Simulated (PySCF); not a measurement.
Here is a job for PySCF.
```python
from pyscf import gto, scf, dft, tdscf

mol = gto.M(
    atom='''
C    -0.00578266    0.81408047    0.00388119
C     1.49937549    0.64571335    0.01197375
Cl   -0.81644577   -0.78003028   -0.00858054
H    -0.35582726    1.33308241    0.89581714
H    -0.34528210    1.34165751   -0.88709949
H     1.97200498    1.62579809    0.01948295
H     1.81834071    0.09636047    0.89417838
H     1.82878474    0.10485333   -0.87163951
''',
    basis='6-31g*',
    verbose=4,
)

mf = dft.RKS(mol)
mf.xc = 'blyp'
mf.kernel()
td = mf.TDA()
td.nstates = 5
td.kernel()
td.analyze()
```

What lowest excitation energy found does BLYP/6-31G*, TDA (PySCF) give?

7.34 eV

Predict the total energy from BLYP/6-31G*, TDA.

-539.3402 Eh

What is the computed dipole moment (BLYP/6-31G*, TDA)?

2.09 D

Predict the HOMO energy from BLYP/6-31G*, TDA.

-6.59 eV

What nuclear repulsion energy does BLYP/6-31G*, TDA give?

103.2230 Eh

Roughly what does it cost on one core?

around 26 core-seconds (rough).
